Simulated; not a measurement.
`N=CBO` + H₂ → `C=N` + `BO`  (hydrogenolysis of a C–B bond)

Calculated with an electronic-structure code (gas phase, PBE0-D4/def2-TZVP geometries, no zero-point term in ΔE). CCSD(T)/CBS is the MP2 limit (def2-TZVPP, def2-QZVPP) plus CCSD(T) − MP2 in def2-TZVPP, frozen cores. This one scheme is used for every species. DFT in def2-TZVPP. HSE06 is defined as in plane-wave codes. Each species was taken in one conformer, which may not be the lowest.

CCSD(T)/CBS gives +0.4 kcal/mol.

Question: Another level gave -0.7 kcal/mol. Which?
A. HF/def2-TZVPP
B. BHLYP/def2-TZVPP
C. revPBE/def2-TZVPP
D. HSE06-D4/def2-TZVPP

Answer: C. revPBE -0.7, BHLYP -2.6, HSE06-D4 0.6, HF/def2-TZVPP -6.1 kcal/mol.

Largest T1 diagnostic among the species: 0.014.

In def2-TZVPP, CCSD(T) changes the Hartree–Fock value by +6.1 kcal/mol (the triples alone add +1.3 kcal/mol) and MP2 changes it by +6.9 kcal/mol. From BLYP to BHLYP (50 % exact exchange), in def2-TZVPP and without D4, ΔE moves by −1.3 kcal/mol. The D4 term adds +1.7 kcal/mol with B3LYP and +0.9 kcal/mol with PBE0; it sums over pairs of atoms, weighted by their polarisabilities, and B3LYP, whose exchange is more repulsive, gets the larger term.

B3LYP here is the variant with VWN-RPA as its local correlation; programs differ in this.

CCSD(T)/CBS has its own doubt, a few kJ/mol and more with outer-core shells, so smaller differences from it don't rank the levels.

Wall times of runs on species here (2 to 8 atoms): PBE0-D4/def2-TZVPP single point (4 runs), 0.05 to 2.2 s each; CCSD(T)/def2-TZVPP single point (4 runs), 0.1 to 44 s each; PBE0-D4/def2-TZVP vibrational analysis (4 runs), 0.15 to 78 s each; CCSD(T)/def2-QZVPP single point (3 runs), 0.15 to 37 s each. They ran on 2 threads of Arm Neoverse V1 (where recorded). Some hosts were shared with other jobs. The program was a development build.
